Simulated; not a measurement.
Reactions of Cl$_{2}$H$_{3}$NOSi (`N[Si](O)(Cl)Cl`).

Calculated with an electronic-structure code (gas phase, PBE0-D4/def2-TZVP geometries, no zero-point term in ΔE). CBS: MP2 limit from def2 TZ/QZ plus the TZ coupled-cluster correction, frozen cores. Small cases extrapolate CCSD(T) itself. Functionals use def2-TZVPP. Open shells (•) are unrestricted, without spin–orbit coupling. def2 core potentials past Kr. For Sb outer-core shells are correlated without core-valence functions, so the limit isn't a true one: a few kJ/mol of doubt a bond, and 10 to 20 or more in all where bonds break to atoms. One conformer a species, not always the lowest.

```json
{"reaction": "`N[Si](O)(Cl)Cl` + H₂O → `O[Si](O)(Cl)Cl` + NH₃", "CCSD/CBS(def2) (kcal/mol)": "-9.5", "PBE-D4 (kcal/mol)": "-9.2", "ωB97X-V (kcal/mol)": "-9.9"}
{"reaction": "`N[Si](O)(Cl)Cl` + `[CH3]`• → `N[Si]([O])(Cl)Cl`• + CH₄", "CCSD/CBS(def2) (kcal/mol)": "17.0", "PBE-D4 (kcal/mol)": "5.0", "ωB97X-V (kcal/mol)": "12.1"}
{"reaction": "`N[Si](O)(Cl)Cl` + H₂ → `O[SiH](Cl)Cl` + NH₃", "CCSD/CBS(def2) (kcal/mol)": "11.0", "PBE-D4 (kcal/mol)": "10.6", "ωB97X-V (kcal/mol)": "11.1"}
{"reaction": "`N[Si](O)(Cl)Cl` → `[OH]`• + `N[Si](Cl)Cl`•", "CCSD/CBS(def2) (kcal/mol)": "134.1", "PBE-D4 (kcal/mol)": "129.1", "ωB97X-V (kcal/mol)": "133.7"}
{"reaction": "`N[Si](O)(Cl)Cl` + H–F → `N[Si](O)(F)Cl` + HCl", "CCSD/CBS(def2) (kcal/mol)": "-13.0", "PBE-D4 (kcal/mol)": "-10.5", "ωB97X-V (kcal/mol)": "-13.0"}
{"reaction": "`N[Si](O)(Cl)Cl` → Cl₂ + `N[Si]O`", "CCSD/CBS(def2) (kcal/mol)": "126.9", "PBE-D4 (kcal/mol)": "117.8", "ωB97X-V (kcal/mol)": "126.2"}
{"reaction": "`N[Si](O)(Cl)Cl` + CH₄ → `C[Si](N)(O)Cl` + HCl", "CCSD/CBS(def2) (kcal/mol)": "23.0", "PBE-D4 (kcal/mol)": "22.7", "ωB97X-V (kcal/mol)": "23.2"}
{"reaction": "`N[Si](O)(Cl)Cl` → H• + `N[Si]([O])(Cl)Cl`•", "CCSD/CBS(def2) (kcal/mol)": "128.9", "PBE-D4 (kcal/mol)": "115.5", "ωB97X-V (kcal/mol)": "124.6"}
{"reaction": "`N[Si](O)(Cl)Cl` + `[SbH3]` → `N[Si](O)(Cl)[SbH2]` + HCl", "CCSD/CBS(def2) (kcal/mol)": "17.1", "PBE-D4 (kcal/mol)": "14.9", "ωB97X-V (kcal/mol)": "18.5"}
{"reaction": "`N[Si](O)(Cl)Cl` + H–F → `N[Si](F)(Cl)Cl` + H₂O", "CCSD/CBS(def2) (kcal/mol)": "-9.1", "PBE-D4 (kcal/mol)": "-8.4", "ωB97X-V (kcal/mol)": "-9.2"}
```

**Question.** Give the CCSD(T)/CBS values in the same order. (Best estimate.)

**Answer.** The calculation gave: -9.3, 16.5, 11.7, 136.1, -12.2, 126.4, 23.0, 129.4, 16.4, -8.8 kcal/mol.

Largest T1 diagnostic: 0.024, for `N[Si]([O])(Cl)Cl`•.

Extrapolated directly: `N[Si](O)(Cl)Cl` + H₂ → `O[SiH](Cl)Cl` + NH₃; `N[Si](O)(Cl)Cl` → Cl₂ + `N[Si]O`.

Wall times of runs on species here (2 to 11 atoms): PBE0-D4/def2-TZVPP single point (20 runs), 0.05 to 8.5 s each on 2 to 4 threads; PBE-D4/def2-TZVPP single point (20 runs), 0.1 to 4.3 s each on 2 to 4 threads; wB97X-V/def2-TZVPP single point (20 runs), 0.15 to 24 s each on 2 to 4 threads; PBE0-D4/def2-TZVP vibrational analysis (18 runs), 0.15 s to 3.6 min each on 2 to 4 threads; CCSD(T)/def2-TZVPP single point (20 runs), 0.1 s to 5 min each on 2 to 4 threads, plus one NVIDIA H100 GPU for 2 of the runs; PBE0-D4/def2-TZVP relaxation (20 runs), 0.15 to 69 s each on 2 to 4 threads, plus one NVIDIA H100 GPU for one of the runs. They ran on various AMD EPYC and Arm Neoverse processors (where recorded). Some hosts and some GPUs were shared, so the times are rough. The program was a development build.
